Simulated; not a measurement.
Start from `C[SiH](S)CS` and change one atom or group to get `C[SiH](S)N[SiH3]`.

PBE0-D4/def2-TZVP geometries, multiplicity 1. Each molecule was computed in one conformer, which needn't be the lowest.

```json
{"property": "HOMO energy (PBE0/def2-TZVPP) / eV", "`C[SiH](S)CS`": "-6.79"}
{"property": "HOMO energy (B3LYP/def2-TZVPP) / eV", "`C[SiH](S)CS`": "-6.56"}
{"property": "HOMO energy (PBE/def2-TZVPP) / eV", "`C[SiH](S)CS`": "-5.58"}
{"property": "size of the dipole moment (PBE/def2-TZVPP) / D", "`C[SiH](S)CS`": "0.54"}
{"property": "HOMO–LUMO gap (PBE0/def2-TZVPP) / eV", "`C[SiH](S)CS`": "6.97"}
{"property": "HOMO–LUMO gap (B3LYP/def2-TZVPP) / eV", "`C[SiH](S)CS`": "6.46"}
```

Q: What does the change do to each property? (An estimate is asked.)

A: the program gave:
| property | `C[SiH](S)N[SiH3]` | shift |
| --- | --- | --- |
| HOMO energy (PBE0/def2-TZVPP) / eV | -7.25 | -0.46 |
| HOMO energy (B3LYP/def2-TZVPP) / eV | -7.01 | -0.45 |
| HOMO energy (PBE/def2-TZVPP) / eV | -6.01 | -0.43 |
| size of the dipole moment (PBE/def2-TZVPP) / D | 1.04 | 0.50 |
| HOMO–LUMO gap (PBE0/def2-TZVPP) / eV | 7.45 | 0.48 |
| HOMO–LUMO gap (B3LYP/def2-TZVPP) / eV | 6.98 | 0.52 |

Dipoles are sizes alone; their direction can turn.

B3LYP here is the variant with VWN-RPA as its local correlation; programs differ in this.

Positive LUMOs are unbound, so they and the gaps depend on the basis.

Wall-clock times of runs on species here (13 to 14 atoms): PBE0-D4/def2-TZVPP single point (2 runs), 2.6 to 5.5 s each on 2 to 4 threads, plus one NVIDIA H100 GPU for one of the runs; PBE0-D4/def2-TZVP relaxation (2 runs), 40 to 82 s each on 2 to 4 threads, plus one NVIDIA H100 GPU for one of the runs. They ran on AMD EPYC 7R13 or Arm Neoverse V1. The hosts and some GPUs were shared, so the times are rough. The program was a development build.
